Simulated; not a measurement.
Species: Fm. Configuration: [Hg] 5f12 6p5 7s2 7p1 (not the ground configuration). Calculated with a radial shooting solver on a logarithmic mesh with Libxc functionals: Dirac Kohn-Sham, BLYP, spin-unpolarised, spherical densities, point nucleus; open shells fill j = l - 1/2 first.

Spin-orbit splittings of the eigenvalues, e(l+1/2) - e(l-1/2), with zeta = 2 splitting/(2l+1) and mean radii in bohr:

shell  occ.  splitting (eV)  zeta (eV)  <r> j=l-1/2  <r> j=l+1/2
2p        6            5858       3905      0.03948      0.05089
3p        6            1379      919.5       0.1208       0.1412
3d       10           264.5      105.8       0.1211       0.1270
4p        6           374.4      249.6       0.2759       0.3148
4d       10           66.32      26.53       0.3084       0.3195
4f       14           18.42      5.262       0.3023       0.3076
5p        6           97.02      64.68       0.5841       0.6660
5d       10           14.29      5.717       0.7284       0.7565
5f       12           1.986     0.5673        1.084        1.125
6p        5           15.04      10.03        1.391        1.667
6d        0          0.6895     0.2758        2.828        3.092
7p        1          0.9138     0.6092        4.679        5.858

Cost: the calculation behind this needed 0.35 s on one thread (processor not recorded).
